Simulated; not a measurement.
Reaction (ligand exchange at the Si–O bond): `CO[SiH2][O][GeH3]` + CH₃OH → `CO[SiH2]OC` + `[OH][GeH3]`

Computed with an electronic-structure code on PBE0-D4/def2-TZVP structures; ΔE is electronic, products minus reactants. CCSD(T)/CBS is the MP2 limit (def2-TZVPP, def2-QZVPP) plus CCSD(T) − MP2 in def2-TZVPP, frozen cores. This one scheme is used for every species. Functionals use def2-TZVPP. For Ge outer-core shells are correlated without core-valence functions, which leaves a few kJ/mol of doubt a bond. Scalar relativity is left out up to krypton. Each species was taken in one conformer, which may not be the lowest.

`CO[SiH2][O][GeH3]`:

Z-matrix (Å, degrees):
```
C
O 1 1.407
H 1 1.097 2 111.7
H 1 1.096 2 111.4 3 121.5
H 1 1.091 2 108.4 3 -119.4
Si 2 1.642 1 124.1 3 -48.9
O 6 1.620 2 107.3 1 167.4
H 6 1.491 2 108.2 1 46.6
H 6 1.485 2 111.3 1 -74.1
Ge 7 1.782 6 131.1 2 -31.1
H 10 1.534 7 108.4 6 77.5
H 10 1.533 7 105.0 6 -163.0
H 10 1.537 7 108.8 6 -43.7
```

CH₃OH:

Cartesian coordinates in Å:
```
C 0.112 -0.291 0.172
O -0.174 0.531 -0.936
H 0.512 -1.227 -0.220
H -0.784 -0.524 0.762
H 0.865 0.149 0.837
H -0.530 1.362 -0.615
```

`CO[SiH2]OC`:

Z-matrix (Å, degrees):
```
C
O 1 1.410
H 1 1.095 2 111.2
H 1 1.096 2 111.6 3 121.2
H 1 1.091 2 108.4 3 -119.3
Si 2 1.636 1 123.5 3 -75.6
O 6 1.636 2 113.5 1 66.6
H 6 1.482 2 110.4 1 -50.3
H 6 1.483 2 104.4 1 -173.1
C 7 1.410 6 123.5 2 66.6
H 10 1.095 7 111.2 6 -75.6
H 10 1.091 7 108.4 6 165.1
H 10 1.096 7 111.7 6 45.6
```

`[OH][GeH3]`:

Cartesian coordinates in Å:
```
O 0.782 0.608 -0.949
Ge -0.283 -0.016 0.337
H 1.214 -0.091 -1.443
H -0.862 1.240 0.992
H 0.539 -0.848 1.341
H -1.390 -0.893 -0.278
```

```json
{"species": "`CO[SiH2][O][GeH3]`", "ωB97X-V energy (Eh)": "-2559.75044"}
{"species": "CH₃OH", "ωB97X-V energy (Eh)": "-115.73250"}
{"species": "`CO[SiH2]OC`", "ωB97X-V energy (Eh)": "-521.01978"}
{"species": "`[OH][GeH3]`", "ωB97X-V energy (Eh)": "-2154.45890"}
```

Problem. Work out ΔE.

Solution. ΔE = (-521.01978) + (-2154.45890) − (-2559.75044) − (-115.73250) = 0.00426 Eh = +11.2 kJ/mol. CCSD(T)/CBS gives +13.0 kJ/mol.

Largest T1 diagnostic among the species: 0.012.

From PBE to PBE0 (25 % exact exchange), in def2-TZVPP and without D4, ΔE moves by +3.8 kJ/mol. In def2-TZVPP, CCSD(T) changes the Hartree–Fock value by −5.3 kJ/mol (the triples alone add −1.1 kJ/mol) and MP2 changes it by −6.2 kJ/mol.

Wall-clock times of runs on species here (6 to 13 atoms): PBE0-D4/def2-TZVPP single point (4 runs), 0.4 to 3.3 s each on 2 to 4 threads, plus one NVIDIA H100 GPU for one of the runs; CCSD(T)/def2-TZVPP single point (4 runs), 2.5 s to 2.5 min each on 2 to 4 threads, plus one NVIDIA H100 GPU for one of the runs; PBE0-D4/def2-TZVP relaxation (4 runs), 2.2 to 53 s each on 2 to 4 threads, plus one NVIDIA H100 GPU for one of the runs; CCSD(T)/def2-QZVPP single point (2 runs), 29 to 87 s each on 2 to 4 threads. They ran on various AMD EPYC and Intel Xeon processors (where recorded). Some hosts and some GPUs were shared, so the times are rough. The program was a development build.
